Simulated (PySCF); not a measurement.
CH4BClFN. Atoms are numbered in the order given.

```xyz
9

B      0.2243    -0.1056     0.0000
Cl    -0.3617    -1.7829     0.0000
F      1.5412     0.1042     0.0000
N     -0.6721     0.9611     0.0000
C     -0.3109     2.3643     0.0000
H     -1.6660     0.7594     0.0000
H     -0.6958     2.8859     0.8929
H     -0.6958     2.8859    -0.8929
H      0.7835     2.4548     0.0000
```

Coordinates come from a r2SCAN-D4/def2-SVP optimisation. This is a generated structure with no PubChem entry under its InChIKey; it may be hypothetical. Other conformers were not sampled.

These are PBE/def2-TZVP (PySCF) values and carry that method's errors.

ESP charges are fitted to the potential on shells at 1.4 to 2.0 van der Waals radii. Atomic charges (e):

```
atom  meta-Löwdin  ESP fit    IAO  Mulliken
----  -----------  -------  -----  --------
B1           0.33     0.18   0.41      0.29
Cl2         -0.12    -0.15  -0.12     -0.19
F3            [?]    -0.14  -0.31     -0.22
N4          -0.31    -0.25  -0.41     -0.23
C5            [?]    -0.09  -0.32     -0.28
H6           0.25     0.24   0.28      0.22
H7            [?]     0.06   0.15      0.13
H8            [?]     0.06   0.15      0.13
H9            [?]     0.09   0.17      0.15
```

Problem. Fill in the missing entries. (An estimate is asked for; the answer gives what the named calculation found.)

Solution. 
- F3, meta-Löwdin: -0.28
- C5, meta-Löwdin: -0.24
- H7, meta-Löwdin: 0.12
- H8, meta-Löwdin: 0.12
- H9, meta-Löwdin: 0.14

Computed Mayer and Wiberg (Löwdin basis) orders of the bonds:
```tsv
bond	Mayer	Wiberg
B1–Cl2	1.21	2.08
B1–F3	1.21	2.07
B1–N4	1.41	1.76
N4–C5	0.93	1.32
N4–H6	0.91	0.83
C5–H7	0.96	0.92
C5–H8	0.96	0.92
C5–H9	0.97	0.90
```
